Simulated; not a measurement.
The numbers below are computed, except where a source is named.
All-electron atom: Bh+ in [Rn] 5f14 6d4 7s2. Level of theory: Dirac Kohn-Sham, Slater X-alpha with alpha = 0.644, spin-unpolarised, spherical densities, point nucleus; open shells are shared between the two j in proportion to 2j + 1 (a radial shooting solver on a logarithmic mesh with Libxc functionals).

Unscreened Slater integrals over Kohn-Sham orbitals (eV). Large and small components are both included.

| integral | value |
|---|---|
| F0(6d5/2,6d5/2) | 11.484 |
| F2(6d5/2,6d5/2) | 5.9876 |
| F4(6d5/2,6d5/2) | 3.9505 |
| F0(6d5/2,6d3/2) | 11.898 |
| F2(6d5/2,6d3/2) | 6.1939 |
| G2(6d5/2,6d3/2) | 6.1656 |
| G4(6d5/2,6d3/2) | 4.0763 |
| F0(6d5/2,7s1/2) | 9.9054 |
| G2(6d5/2,7s1/2) | 3.9560 |
| F0(6d5/2,5f7/2) | 14.617 |
| F2(6d5/2,5f7/2) | 4.0682 |
| F4(6d5/2,5f7/2) | 1.9864 |
| G1(6d5/2,5f7/2) | 1.5580 |
| G3(6d5/2,5f7/2) | 1.3119 |
| G5(6d5/2,5f7/2) | 1.0311 |
| F0(6d3/2,6d3/2) | 12.365 |
| F2(6d3/2,6d3/2) | 6.4756 |
| F0(6d3/2,7s1/2) | 10.133 |
| G2(6d3/2,7s1/2) | 3.6114 |
| F0(6d3/2,5f7/2) | 15.586 |
| F2(6d3/2,5f7/2) | 4.6781 |
| G3(6d3/2,5f7/2) | 1.6394 |
| G5(6d3/2,5f7/2) | 1.2772 |
| F0(7s1/2,7s1/2) | 9.0241 |
| F0(7s1/2,5f7/2) | 11.499 |
| G3(7s1/2,5f7/2) | 0.52334 |
| F0(5f7/2,5f7/2) | 29.108 |
| F2(5f7/2,5f7/2) | 14.662 |
| F4(5f7/2,5f7/2) | 9.6909 |
| F6(5f7/2,5f7/2) | 7.1661 |

The calculation behind this needed 0.3 s of wall time on one thread (processor not recorded).
